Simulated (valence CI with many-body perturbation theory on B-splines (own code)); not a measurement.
## E1 line list for Bk¹⁴⁺

Method: configuration interaction combined with many-body perturbation theory (CI+MBPT): five valence electrons over a frozen Dirac-Fock core [Xe] 4f14 5d10, a basis of 7 s, 7 p, 7 d, 7 f, 4 g, 2 h functions for each j, with the one-electron correlation potential Σ1 (screened to all orders), the two-electron term Σ2, the three-electron term Σ3, Breit, model QED; selected single and double excitations, second order for the rest, scaled by the run's own slope (own B-spline code, finite nucleus).

No measured spectrum was set against this ion. As an estimate, terms of the open shell hold to a few per cent of their energy, and close levels can change places; configurations with another count of f electrons can be misplaced by thousands of cm⁻¹. Among the levels kept, up to 1600 cm⁻¹ of a level comes from second order outside the variational space, and about a tenth of that is noise between levels of different J, which matters for small intervals. The lowest computed level is not the ground level that NIST lists (°, for many ions itself from theory).

Lines 151 to 200 of 541 in falling wavelength, among levels below 358950 cm⁻¹, chosen from the strongest by gf and those to the six lowest levels. Wavelengths and rates use the calculated energies, so an error of 2000 cm⁻¹ moves a line at 49.59 nm by 0.99 % and its rate by three times that or more. Electric multipoles are in the length gauge, E1 and E2 with the static RPA response of the core. Weak lines are less certain than strong ones. Lines between different terms over intervals too small for the method are left out, as are lines whose strength nearly cancels. Where a level lies close to another of its J and parity, the split of strength between their lines is uncertain. The highest levels of a list are the least certain.

Levels are named by their leading jj configuration (3d3/2^4 stands for four electrons in 3d with j = 3/2), which in mixed levels can hold well under half, so a name can repeat and another be missing. Letters in brackets count levels of one name in rising energy.

```
λ vac (nm)                                Upper                               Lower   A (s⁻¹)  log gf  Branch %
     49.59  (5f5/2^2 5f7/2 6s 6p1/2) J=13/2 [d]     (5f5/2 5f7/2^2 6s^2) J=11/2 [a]  1.72e+08   -1.05       8.9
     49.58   (5f5/2^2 5f7/2 6s 6p1/2) J=3/2 [d]      (5f5/2^2 5f7/2 6s^2) J=3/2 [b]  4.93e+08   -1.14      26.2
     49.54   (5f5/2^2 5f7/2 6s 6p1/2) J=5/2 [d]      (5f5/2^2 5f7/2 6s^2) J=3/2 [a]  5.06e+08   -0.95      28.6
     49.54   (5f5/2^2 5f7/2 6s 6p1/2) J=5/2 [c]      (5f5/2^2 5f7/2 6s^2) J=7/2 [a]  5.00e+07   -1.96       3.4
     49.52   (5f5/2^2 5f7/2 6s 6p1/2) J=3/2 [e]          (5f5/2^2 5f7/2 6s^2) J=1/2  3.93e+08   -1.24      24.3
     49.52  (5f5/2^2 5f7/2 6s 6p1/2) J=15/2 [b]     (5f5/2^2 5f7/2 6s^2) J=15/2 [b]  1.51e+08   -1.05       7.1
     49.52   (5f5/2^2 5f7/2 6s 6p1/2) J=9/2 [d]      (5f5/2^2 5f7/2 6s^2) J=7/2 [a]  2.31e+08   -1.07      11.8
     49.51   (5f5/2^2 5f7/2 6s 6p1/2) J=9/2 [e]      (5f5/2^2 5f7/2 6s^2) J=7/2 [b]  2.53e+08   -1.03      14.1
     49.51   (5f5/2 5f7/2^2 6s 6p1/2) J=7/2 [a]      (5f5/2^2 5f7/2 6s^2) J=7/2 [a]  2.10e+08   -1.21      18.9
     49.46   (5f5/2 5f7/2 6s 6p1/2^2) J=9/2 [b]          (5f7/2^2 6s^2 6p1/2) J=7/2  8.80e+07   -1.49       3.5
     49.44           (5f5/2^2 6s 6p1/2^2) J=7/2          (5f5/2^2 6s^2 6p1/2) J=7/2  8.59e+08   -0.60      27.2
     49.39  (5f5/2 5f7/2^2 6s 6p1/2) J=11/2 [a]      (5f5/2 5f7/2^2 6s^2) J=9/2 [a]  1.36e+08   -1.22      12.4
     49.33   (5f5/2 5f7/2^2 6s 6p1/2) J=7/2 [b]      (5f5/2^2 5f7/2 6s^2) J=5/2 [b]  9.07e+07   -1.58      10.3
     49.27         (5f5/2^3 6s 6p1/2) J=3/2 [c]                (5f5/2^3 6s^2) J=5/2  8.35e+08   -0.92      45.7
     49.26   (5f5/2^2 5f7/2 6s 6p1/2) J=5/2 [c]      (5f5/2^2 5f7/2 6s^2) J=5/2 [a]  6.17e+08   -0.87      41.6
     49.24   (5f5/2^2 5f7/2 6s 6p1/2) J=5/2 [g]      (5f5/2 5f7/2^2 6s^2) J=7/2 [a]  2.34e+08   -1.29      13.4
     49.23   (5f5/2 5f7/2^2 6s 6p1/2) J=7/2 [a]      (5f5/2^2 5f7/2 6s^2) J=5/2 [a]  2.09e+08   -1.22      18.9
     49.22   (5f5/2^2 5f7/2 6s 6p1/2) J=7/2 [c]                (5f5/2^3 6s^2) J=5/2  6.74e+08   -0.71      45.0
     49.21             (5f5/2^3 6s 6p1/2) J=9/2          (5f7/2^2 6s^2 6p1/2) J=7/2  4.13e+07   -1.82       1.8
     49.21  (5f5/2^2 5f7/2 6s 6p1/2) J=15/2 [a]     (5f5/2^2 5f7/2 6s^2) J=15/2 [a]  3.11e+08   -0.74      56.6
     49.19         (5f5/2^3 6s 6p1/2) J=3/2 [b]                (5f5/2^3 6s^2) J=3/2  1.23e+09   -0.75      57.3
     49.18   (5f5/2^2 5f7/2 6s 6p1/2) J=5/2 [b]                (5f5/2^3 6s^2) J=5/2  3.70e+08   -1.09      33.5
     49.15           (5f5/2^2 6s 6p1/2^2) J=7/2          (5f5/2^2 6s^2 6p1/2) J=5/2  1.89e+07   -2.26       0.6
     49.14   (5f5/2^2 5f7/2 6s 6p1/2) J=9/2 [c]          (5f5/2^2 5f7/2 6s^2) J=9/2  1.09e+08   -1.40      12.4
     49.14           (5f5/2^2 6s 6p1/2^2) J=5/2  (5f5/2 5f7/2 6s^2 6p1/2) J=7/2 [a]  2.76e+08   -1.22       8.7
     49.12         (5f5/2^3 6s 6p1/2) J=5/2 [b]                (5f5/2^3 6s^2) J=3/2  6.95e+08   -0.82      40.2
     49.08   (5f5/2 5f7/2 6s 6p1/2^2) J=7/2 [a]  (5f5/2 5f7/2 6s^2 6p1/2) J=7/2 [b]  6.99e+07   -1.69       2.2
     49.05   (5f5/2^2 5f7/2 6s 6p1/2) J=5/2 [g]      (5f5/2^2 5f7/2 6s^2) J=5/2 [b]  7.72e+07   -1.78       4.4
     49.02   (5f5/2 5f7/2 6s 6p1/2^2) J=7/2 [b]          (5f7/2^2 6s^2 6p1/2) J=7/2  8.63e+07   -1.60       2.3
     49.02   (5f5/2^2 5f7/2 6s 6p1/2) J=1/2 [b]          (5f5/2^2 5f7/2 6s^2) J=1/2  4.40e+08   -1.50      30.0
     49.01  (5f5/2 5f7/2^2 6s 6p1/2) J=11/2 [b]     (5f5/2 5f7/2^2 6s^2) J=11/2 [a]  4.05e+08   -0.76      27.6
     48.99   (5f5/2^2 5f7/2 6s 6p1/2) J=9/2 [f]      (5f5/2^2 5f7/2 6s^2) J=7/2 [b]  3.04e+08   -0.96      18.9
     48.99   (5f5/2 5f7/2 6s 6p1/2^2) J=5/2 [a]  (5f5/2 5f7/2 6s^2 6p1/2) J=5/2 [b]  2.93e+08   -1.20       8.3
     48.95   (5f5/2 5f7/2 6s 6p1/2^2) J=9/2 [a]         (5f7/2^2 6s^2 6p1/2) J=11/2  4.16e+07   -1.83       1.3
     48.88   (5f5/2^2 5f7/2 6s 6p1/2) J=5/2 [d]          (6s^2 6p1/2^2 6p3/2) J=3/2  3.30e+08   -1.15      18.7
     48.86   (5f5/2 5f7/2 6s 6p1/2^2) J=9/2 [a]  (5f5/2 5f7/2 6s^2 6p1/2) J=7/2 [b]  8.28e+08   -0.53      25.5
     48.85   (5f5/2 5f7/2 6s 6p1/2^2) J=3/2 [a]  (5f5/2 5f7/2 6s^2 6p1/2) J=3/2 [b]  9.27e+08   -0.88      34.0
     48.84             (5f5/2^3 6s 6p1/2) J=7/2                (5f5/2^3 6s^2) J=9/2  1.52e+09   -0.36      77.1
     48.82  (5f5/2 5f7/2^2 6s 6p1/2) J=11/2 [b]      (5f5/2 5f7/2^2 6s^2) J=9/2 [a]  7.83e+08   -0.47      53.5
     48.79  (5f5/2^2 5f7/2 6s 6p1/2) J=11/2 [b]          (5f5/2^2 5f7/2 6s^2) J=9/2  6.48e+08   -0.56      53.1
     48.76  (5f5/2^2 5f7/2 6s 6p1/2) J=13/2 [e]     (5f5/2 5f7/2^2 6s^2) J=13/2 [b]  3.63e+07   -1.74       2.0
     48.73  (5f5/2^2 5f7/2 6s 6p1/2) J=11/2 [c]          (5f5/2^2 5f7/2 6s^2) J=9/2  5.03e+08   -0.67      41.9
     48.70   (5f5/2^2 5f7/2 6s 6p1/2) J=5/2 [d]      (5f5/2^2 5f7/2 6s^2) J=7/2 [a]  1.42e+08   -1.52       8.0
     48.67  (5f5/2^2 5f7/2 6s 6p1/2) J=13/2 [c]     (5f5/2 5f7/2^2 6s^2) J=13/2 [a]  4.07e+08   -0.69      54.6
     48.66  (5f5/2^2 5f7/2 6s 6p1/2) J=13/2 [e]     (5f5/2 5f7/2^2 6s^2) J=11/2 [a]  1.09e+09   -0.27      61.2
     48.63  (5f5/2^2 5f7/2 6s 6p1/2) J=11/2 [e]     (5f5/2 5f7/2^2 6s^2) J=13/2 [b]  1.82e+08   -1.11      10.6
     48.61   (5f5/2^2 5f7/2 6s 6p1/2) J=7/2 [d]      (5f5/2^2 5f7/2 6s^2) J=7/2 [a]  6.61e+08   -0.73      38.9
     48.57   (5f5/2^2 5f7/2 6s 6p1/2) J=3/2 [f]          (5f5/2^2 5f7/2 6s^2) J=1/2  2.01e+08   -1.55       9.2
     48.56   (5f5/2^2 5f7/2 6s 6p1/2) J=9/2 [h]     (5f5/2 5f7/2^2 6s^2) J=11/2 [a]  8.25e+07   -1.54      10.2
     48.53  (5f5/2^2 5f7/2 6s 6p1/2) J=11/2 [e]     (5f5/2 5f7/2^2 6s^2) J=11/2 [a]  6.89e+07   -1.53       4.0
```

**Question.** How does gf follow from A for the line at 48.79 nm?

**Answer.** gf = 1.4992 × (2J+1)_upper × A / σ², with σ = 204971 cm⁻¹ and 2J+1 = 12: gf = 0.278.

The calculation behind this took 22 min on one thread of Intel Xeon at 2.3 GHz. The host was shared with other jobs, which can slow a run.
